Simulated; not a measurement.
Values are calculated unless marked as measured or tabulated.
Species: Ca. Configuration: [Ar] 4s2 (the NIST ground configuration). Level of theory: scalar-relativistic Kohn-Sham, exchange-only B88, spin-polarised, spherical densities, point nucleus (a radial shooting solver on a logarithmic mesh with Libxc functionals).

Unscreened Slater integrals over Kohn-Sham orbitals (eV). They are taken over the spin-up orbitals.

| integral | value |
|---|---|
| F0(4s,4s) | 6.0020 |
| F0(4s,3p) | 7.7846 |
| G1(4s,3p) | 0.45738 |
| F0(4s,3s) | 7.8403 |
| G0(4s,3s) | 0.30498 |
| F0(4s,2p) | 8.2859 |
| G1(4s,2p) | 0.14794 |
| F0(3p,3p) | 19.329 |
| F2(3p,3p) | 9.6692 |
| F0(3p,3s) | 20.202 |
| G1(3p,3s) | 13.386 |
| F0(3p,2p) | 26.422 |
| F2(3p,2p) | 4.8465 |
| G0(3p,2p) | 1.9096 |
| G2(3p,2p) | 1.9545 |
| F0(3s,3s) | 21.199 |
| F0(3s,2p) | 28.246 |
| G1(3s,2p) | 2.2205 |
| F0(2p,2p) | 75.988 |
| F2(2p,2p) | 35.493 |

Run time: the run behind this took 0.07 s (wall time) on one thread (processor not recorded).
